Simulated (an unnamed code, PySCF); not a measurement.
B(Me)2(SiH3) (C2H9BSi), SMILES CB(C)[SiH3].

Geometry: PBE0-D3(BJ)/def2-SVP. This is a generated structure with no PubChem entry under its InChIKey; it may be hypothetical.

Vertical ionisation energy (IE) and electron affinity (EA) in eV. Rows of orbital energies are one-electron estimates. Where ΔSCF, EOM or ADC give a negative EA the extra electron is unbound and the value depends on the basis.

```
level                                                                             IE          EA
------------------------------------------------------------------------  ----------  ----------
−ε(HOMO), −ε(LUMO), ωB97X/def2-TZVP (PySCF)                               (withheld)  (withheld)
−ε(HOMO), −ε(LUMO), PBE/def2-TZVP (PySCF)                                       6.41        2.29
ΔSCF, CAM-B3LYP/def2-SVPD (unnamed code), final states of multiplicity 2 and 2        9.76       -0.45
ΔSCF, PBE/def2-SVPD (unnamed code), final states of multiplicity 2 and 2              9.37       -0.29
```

Question: Complete the blanks. (Estimate from the structure and the level; the computed values follow.)

Answer: 
- −ε(HOMO), −ε(LUMO), ωB97X/def2-TZVP (PySCF), IE: 9.95
- −ε(HOMO), −ε(LUMO), ωB97X/def2-TZVP (PySCF), EA: -0.91

Question: What vertical singlet–triplet gap does ΔSCF give with CAM-B3LYP/def2-SVPD (unnamed code) and with PBE/def2-SVPD (unnamed code)? (The exact figures need the calculation; the answer reports its results.)

Answer: 4.08 and 3.69 eV (triplet above singlet where positive).
